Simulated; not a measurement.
Species: Se V. Configuration: [Ar] 3d10 4s2.

All-electron calculation, Dirac Kohn-Sham, B86b exchange with PBE correlation, spin-unpolarised, spherical densities, point nucleus. Program: a radial shooting solver on a logarithmic mesh with Libxc functionals.

Energy parts (eV):
part                       energy
total                  -66033.897
kinetic                 67622.376
electron-nucleus      -157885.350
Hartree                 26594.612
exchange-correlation    -2365.535

Orbitals (lengths in bohr, moments of r in powers of bohr; <r^-3> diverges for s and p1/2):
orbital  occ.  eigenvalue (eV)  <r^-3>       <r^4>   <1/r>      <r>
1s1/2       2        -12556.09       -  0.00001762   34.57  0.04408
2s1/2       2        -1658.722       -    0.003541   7.687   0.1956
2p1/2       2        -1493.457       -    0.002452   7.652   0.1685
2p3/2       4        -1451.665    1178    0.002640   7.415   0.1723
3s1/2       2        -264.9177       -      0.2283   2.501   0.5733
3p1/2       2        -208.3439       -      0.2674   2.381   0.5813
3p3/2       4        -202.4537   167.5      0.2867   2.325   0.5918
3d3/2       4        -104.8653   20.62      0.4991   2.053   0.6212
3d5/2       6        -103.9602   19.98      0.5118   2.038   0.6253
4s1/2       2         -61.7857       -       12.08  0.8379    1.589

The highest occupied level is 4s1/2 at -61.786 eV. The density falls to 0.001 e/bohr^3 at r = 2.93 bohr.

Time and hardware: the run behind this took 0.09 s on one thread (processor not recorded).
